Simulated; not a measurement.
A set of 12 reactions (ligand exchange), with CCSD(T)/CBS values in kJ/mol:

| reaction | ΔE |
| --- | --- |
| `B[S][GaH][SiH3]` + `CC(=O)O` → `BOC(C)=O` + `[SiH3][GaH][SH]` | -24.9 |
| `FC[SiH](F)CCl` + H₂S → `FC[SiH](F)S` + `CCl` | -67.6 |
| `FBSCF` + `N[CH2][SnH3]` → `FBN[CH2][SnH3]` + `FCS` | -65.5 |
| `F[CH](F)[GeH3]` + `CC(=O)O` → `CC(=O)[O][GeH3]` + `FCF` | -73.5 |
| `[F][GeH2][Cl]` + `[NH2][GeH3]` → `[F][GeH2][NH][GeH3]` + HCl | 38.3 |
| `O[SiH2]SBF` + `C[NH][GeH3]` → `C[N]([GeH3])[SiH2]O` + `FBS` | -14.0 |
| `[AlH2][SiH2][SiH2][SiH3]` + `[NH2][GeH3]` → `[SiH3][SiH2][NH][GeH3]` + `[AlH2][SiH3]` | -22.4 |
| `O[SiH2]SBF` + `N[Si](O)(Cl)Cl` → `O[SiH2]N[Si](O)(Cl)Cl` + `FBS` | -13.7 |
| `[OH][GeH2][C]#C[SiH](O)F` + `C[SiH](N)O` → `C[Si@H](O)N[Si@@H](O)F` + `C#[C][GeH2][OH]` | -45.4 |
| `[CH3][Ge]([NH2])([OH])[Cl]` + H–F → `[CH3][Ge]([NH2])([OH])[F]` + HCl | 11.3 |
| `[F][Hf]([Cl])([Cl])[Cl]` + `C=CC[TeH]` → `C=CC[Te][Hf]([Cl])([Cl])[Cl]` + H–F | 42.4 |
| `[SiH3][GeH2][GeH2][GeH3]` + CH₃NH₂ → `C[NH][GeH2][SiH3]` + `[GeH3][GeH3]` | 50.5 |

Computed with an electronic-structure code on PBE0-D4/def2-TZVP structures; ΔE is electronic, products minus reactants. CCSD(T)/CBS is the MP2 limit (def2-TZVPP, def2-QZVPP) plus CCSD(T) − MP2 in def2-TZVPP, frozen cores. This one scheme is used for every species. DFT in def2-TZVPP. B3LYP here is the variant with VWN-RPA as its local correlation; programs differ in this. def2 core potentials past Kr. For Ga, Ge, Hf, Sn, Te outer-core shells are correlated without core-valence functions, which leaves a few kJ/mol of doubt a bond. Scalar relativity is left out up to krypton. Each species was taken in one conformer, which may not be the lowest. Close contacts that the SMILES don't draw, and that count in the energies: H···Al 2.01 Å in `[AlH2][SiH2][SiH2][SiH3]`.

(1) Give the mean, mean absolute and largest difference (level minus CCSD(T)/CBS, kJ/mol) for: PBE-D4, PBE0-D4, B3LYP-D4, ωB97X-V, B2PLYP, PBE, r2SCAN, PBE0, B3LYP, HF/def2-TZVPP, CCSD/def2-TZVPP, HF/def2-QZVPP, HF/CBS(def2), MP2/CBS(def2). (Best estimate.)

The largest T1 diagnostic in the set is 0.015, for `BOC(C)=O` (customary mark 0.02).

CCSD(T)/CBS is a level of theory with its own doubt, and the functionals carry their triple-zeta basis error, so these figures describe this set and don't rank the functionals.

Answers

(1) The program gave:
```csv
level,mean,mean absolute,largest
PBE-D4,8.9,9.5,26.5
PBE0-D4,6.3,6.9,19.2
B3LYP-D4,1.9,4.7,28.1
ωB97X-V,2.2,4.9,30.8
B2PLYP,1.1,6.3,29.6
PBE,10.7,11.8,34.8
r2SCAN,5.6,7.3,27.7
PBE0,7.9,8.8,24.9
B3LYP,4.7,11.0,59.2
HF/def2-TZVPP,-2.4,16.2,65.0
CCSD/def2-TZVPP,-1.6,4.6,14.9
HF/def2-QZVPP,-3.0,17.1,67.6
HF/CBS(def2),-3.1,17.2,68.0
MP2/CBS(def2),-1.5,4.9,-27.1
```

Wall times of runs on species here (2 to 15 atoms): PBE-D4/def2-TZVPP single point (42 runs), 0.2 to 6.5 s each on 2 to 4 threads, plus one NVIDIA H100 GPU for 6 of the runs; wB97X-V/def2-TZVPP single point (42 runs), 0.4 to 20 s each on 2 to 4 threads, plus one NVIDIA H100 GPU for 6 of the runs; MP2/def2-QZVPP single point (33 runs), 4.5 to 55 s each on 2 to 4 threads, plus one NVIDIA H100 GPU for 9 of the runs; PBE0-D4/def2-TZVP vibrational analysis (33 runs), 1.2 s to 4.4 min each on 2 to 4 threads, plus one NVIDIA H100 GPU for 4 of the runs. They ran on various AMD EPYC, Arm Neoverse and Intel Xeon processors (where recorded). Some hosts and some GPUs were shared with other jobs. The program was a development build.
